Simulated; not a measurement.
Saddle point of C2H8OSi, closed shell (C₂H₈OSi (C[SiH](C)O) → C₂H₆Si (C=[SiH]C) + H₂O; bonds formed: O2–H4; bonds broken: Si1–O2, C3–H4), PBE0-D4/def2-TZVP structure:

```xyz
12
angstrom
Si -0.3639 0.2183 -0.4898
O 0.4566 1.5201 0.7384
C 1.1610 -0.0332 -1.2964
H 1.2715 1.1904 0.1731
H -1.3940 1.1282 -1.0464
C -1.0809 -0.9972 0.7292
H 0.5676 1.2734 1.6665
H 1.3596 0.4396 -2.2535
H 1.7203 -0.9507 -1.1347
H -1.7314 -0.5155 1.4633
H -0.2883 -1.5341 1.2568
H -1.6781 -1.7394 0.1936
```

Energies are electronic, without zero-point energy. Barriers and step energies count from the start structure reached by relaxing down the imaginary mode; all methods use the PBE0-D4 structures, on which another method's saddle can fall below an end. Program: an electronic-structure code. Basis: def2-TZVPP, with def2-QZVPP for the basis limit. Cores are frozen in the correlated methods. B3LYP uses VWN-RPA correlation. Extrapolation: Hartree–Fock as exp(−7.88 √X), correlation as X^−2.97.

```csv
method,barrier (kcal/mol),step energy (kcal/mol)
SPW92,64.78,67.85
PBE-D4,67.98,66.73
BLYP-D4,70.23,66.65
r2SCAN-D4,73.54,72.59
B97M-V,75.59,72.99
PBE0-D4,73.16,71.71
B3LYP-D4,74.32,70.99
r2SCAN0-D4,?,75.20
BHLYP-D4,80.08,76.36
CAM-B3LYP-D4,?,74.05
wB97X-V,76.97,74.90
wB97M-V,74.26,72.05
B2PLYP,?,72.73
PBE-QIDH,76.55,75.25
RPA on PBE,75.21,72.05
HF,88.58,81.76
MP2,75.25,73.68
CCSD,78.37,74.96
CCSD(T),75.83,73.01
```

**Question.** Fill in the withheld barriers. (Judge from chemistry; the value comes from the calculation.)

**Answer.** By the calculation: B2PLYP 75.42; r2SCAN0-D4 76.38; CAM-B3LYP-D4 76.42 kcal/mol. Each is the energy of the saddle less that of the start structure, by the same method.

For comparison, the barrier by CCSD(T) at an estimated basis limit (MP2 extrapolated from triple and quadruple zeta, plus CCSD(T) − MP2 in triple zeta) is 75.69 kcal/mol.

T1 diagnostic: at most 0.013.

For scale, one of the runs: CCSD(T)/def2-TZVPP, 247 basis functions, launched by `dft run in.yaml --threads 4 --pin off --events-out ev --progress --plain --max-ram 9574MiB`. Hardware: 4 CPU threads of an AMD EPYC, shared host. Wall time 3.3 min; peak host memory 5.1 GiB.
